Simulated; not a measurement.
Total energies of methyldiphenylsulfonium 2,4-difluorobenzenesulfonate, `C[S+](c1ccccc1)c1ccccc1.O=S(=O)([O-])c1ccc(F)cc1F` from the program at PBE-D4/def2-TZVP, gas phase (1 Eh = 27.2114 eV = 2625.5 kJ/mol). The reference geometry is relaxed at PBE-D4/def2-SVP.

| state | geometry | energy (Eh) |
| --- | --- | --- |
| charge 0 singlet | reference | -1954.19504 |
| charge 1 doublet | reference | -1953.91494 |
| charge -1 doublet | reference | -1954.22198 |
| charge -1 doublet | relaxed at PBE-D4/def2-SVP | -1954.24096 |
| free C atom (triplet) | – | -37.79597 |
| free S atom (triplet) | – | -397.93833 |
| free H atom (doublet) | – | -0.49962 |
| free O atom (triplet) | – | -75.00967 |
| free F atom (doublet) | – | -99.66912 |

Single mean-field runs in def2-TZVP are fitted with def2-universal-jkfit.

Task: Work out the vertical ionisation energy to the doublet.

Result: E(charge 1 doublet) − E(charge 0 singlet) = -1953.91494 − (-1954.19504) = 0.28010 Eh = 7.62 eV. For comparison, −ε of the highest occupied level is 5.26 eV at this level, 2.36 eV less.

Task: Work out the vertical electron affinity, to the doublet.

Result: E(charge 0 singlet) − E(charge -1 doublet) = -1954.19504 − (-1954.22198) = 0.02694 Eh = 0.73 eV. The basis lacks diffuse functions, which makes affinities too small.

Task: Give the fundamental gap IE − EA, the Mulliken electronegativity (IE + EA)/2 and the hardness (IE − EA)/2.

Result: From the values in Eh: IE − EA = 0.28010 − 0.02694 = 0.25316 Eh = 6.89 eV; (IE + EA)/2 = 4.18 eV; (IE − EA)/2 = 3.44 eV. The HOMO–LUMO gap of the same run is 2.52 eV, 4.37 eV smaller than the fundamental gap.

Task: How much does the charge -1 doublet relax, and what is the adiabatic electron affinity?

Result: Relaxation: -1954.22198 − (-1954.24096) = 0.01898 Eh = 0.52 eV. Adiabatic electron affinity: 0.04592 Eh = 1.25 eV, without zero-point energy. 

Task: What is the binding energy per atom against free atoms?

Result: Atoms: 19 × (-37.79597) + 2 × (-397.93833) + 16 × (-0.49962) + 3 × (-75.00967) + 2 × (-99.66912) = -1946.36126 Eh. Binding: -1946.36126 − (-1954.19504) = 7.83378 Eh = 213.17 eV, or 5.08 eV for each of 42 atoms (no zero-point energy, no counterpoise term).

At PBE-D4/def2-TZVP the gap within one spin of the charge 1 doublet nearly closes, so an electron or hole may be smeared out by delocalisation error. At PBE-D4/def2-TZVP the gap within one spin of the charge -1 doublet nearly closes, so an electron or hole may be smeared out by delocalisation error. At PBE-D4/def2-TZVP the highest occupied level of the charge -1 doublet lies above zero (up to 1.12 eV). By energy differences its removal costs 0.73 eV (vertical, to the charge 0 singlet, at PBE-D4/def2-TZVP); self-interaction error and the lack of diffuse functions both raise the level. At PBE-D4/def2-TZVP the highest occupied level of the relaxed charge -1 doublet lies above zero (up to 0.48 eV). By energy differences its removal costs 1.25 eV (each at its own geometry, to the charge 0 singlet, at PBE-D4/def2-TZVP); self-interaction error and the lack of diffuse functions both raise the level.

Timing: 4 timed runs behind this (PBE-D4/def2-TZVP single point; inputs of 42 atoms) took 6 to 15 s of wall time each, on one NVIDIA H100 GPU, with 2 threads of AMD EPYC 7R13. Launch command: `dft run in.yaml --threads 2 --pin off --events-out ev --progress --plain --max-ram 32768MiB --backend cuda --devices 0, --max-vram 18GiB`. The hosts and some GPUs were shared with other jobs. The program was a development build.
